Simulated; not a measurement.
Reaction (formal exchange of groups at a B–C bond): `BC=C1CC1` + `CC(C)(C)C` → `BC(C)(C)C` + `CC=C1CC1`

Program: an electronic-structure code. Geometries: PBE0-D4/def2-TZVP. ΔE: electronic, gas phase. CCSD(T)/CBS is the MP2 limit (def2-TZVPP, def2-QZVPP) plus CCSD(T) − MP2 in def2-TZVPP, frozen cores. Functionals use def2-TZVPP.

`BC=C1CC1`:

Cartesian coordinates in Å:
```
B -1.255 0.135 -1.816
C -0.833 -0.712 -0.618
C 0.058 -0.250 0.262
C 0.936 0.838 0.663
C 0.836 -0.452 1.476
H -0.775 1.222 -1.964
H -2.055 -0.265 -2.612
H -1.236 -1.707 -0.435
H 1.841 1.011 0.089
H 0.489 1.737 1.075
H 1.673 -1.142 1.446
H 0.321 -0.415 2.432
```

`CC(C)(C)C`:

Z-matrix (Å, degrees):
```
C
C 1 1.526
H 1 1.094 2 111.0
H 1 1.094 2 111.1 3 120.0
H 1 1.094 2 111.0 3 -120.0
C 2 1.526 1 109.5 3 -179.9
C 2 1.526 1 109.5 3 60.1
C 2 1.526 1 109.5 3 -59.9
H 6 1.094 2 111.0 1 60.1
H 6 1.094 2 111.0 1 -179.9
H 6 1.094 2 111.0 1 -59.9
H 7 1.094 2 111.1 1 -180.0
H 7 1.094 2 111.0 1 60.0
H 7 1.094 2 111.1 1 -59.9
H 8 1.094 2 111.0 1 -180.0
H 8 1.094 2 111.0 1 60.0
H 8 1.094 2 111.0 1 -60.0
```

`BC(C)(C)C`:

Cartesian coordinates in Å:
```
B -0.235 0.866 -1.372
C -0.097 0.095 -0.028
C 1.138 -0.761 -0.411
C -1.262 -0.832 0.300
C 0.255 0.965 1.174
H -0.866 0.398 -2.278
H 0.379 1.879 -1.556
H 1.401 -1.393 0.444
H 2.012 -0.148 -0.647
H 0.938 -1.422 -1.259
H -1.023 -1.472 1.157
H -2.160 -0.263 0.558
H -1.510 -1.477 -0.546
H -0.587 1.601 1.462
H 0.511 0.347 2.042
H 1.105 1.617 0.960
```

`CC=C1CC1`:

Z-matrix (Å, degrees):
```
C
C 1 1.492
H 1 1.095 2 111.1
H 1 1.095 2 111.1 3 118.6
H 1 1.091 2 111.1 3 -120.7
C 2 1.317 1 124.4 3 120.5
H 2 1.088 1 117.2 3 -59.5
C 6 1.456 2 148.9 1 -180.0
C 6 1.459 2 147.8 1 -0.0
H 8 1.086 6 118.9 2 -73.7
H 8 1.086 6 118.9 2 73.6
H 9 1.086 6 118.9 2 73.7
H 9 1.086 6 118.9 2 -73.7
```

(1) Is it downhill or uphill in electronic energy at CCSD(T)/CBS, and by how much? (An estimate is asked.)

(2) What do these levels give: PBE0, HF/def2-TZVPP, SCS-MP2/def2-TZVPP, MP2/def2-QZVPP, MP2/CBS(def2), CCSD/CBS(def2)? (An estimate is asked.)

Largest T1 diagnostic among the species: 0.011.

Answers

(1) Computed: Uphill: ΔE = +10.0 kcal/mol.

(2) The calculation gave: PBE0 9.2, HF/def2-TZVPP 11.0, SCS-MP2/def2-TZVPP 10.2, MP2/def2-QZVPP 10.2, MP2/CBS(def2) 10.1, CCSD/CBS(def2) 9.8 kcal/mol.

In def2-TZVPP, CCSD(T) changes the Hartree–Fock value by −0.9 kcal/mol (the triples alone add +0.1 kcal/mol) and MP2 changes it by −0.8 kcal/mol.

Wall times of runs on species here (12 to 17 atoms): PBE0-D4/def2-TZVPP single point (4 runs), 1.4 to 15 s each on 2 to 4 threads, plus one NVIDIA H100 GPU for one of the runs; PBE0-D4/def2-TZVP relaxation (4 runs), 13 to 30 s each on 2 to 4 threads, plus one NVIDIA H100 GPU for one of the runs; MP2/def2-QZVPP single point (4 runs), 17 to 45 s each on 2 to 4 threads, plus one NVIDIA H100 GPU for one of the runs; CCSD(T)/def2-TZVPP single point (4 runs), 32 s to 18 min each on 2 to 4 threads, plus one NVIDIA H100 GPU for one of the runs; PBE0-D4/def2-TZVP vibrational analysis, 4.4 min on 4 threads. They ran on various AMD EPYC, Arm Neoverse and Intel Xeon processors. The hosts and some GPUs were shared, so the times are rough. The program was a development build.
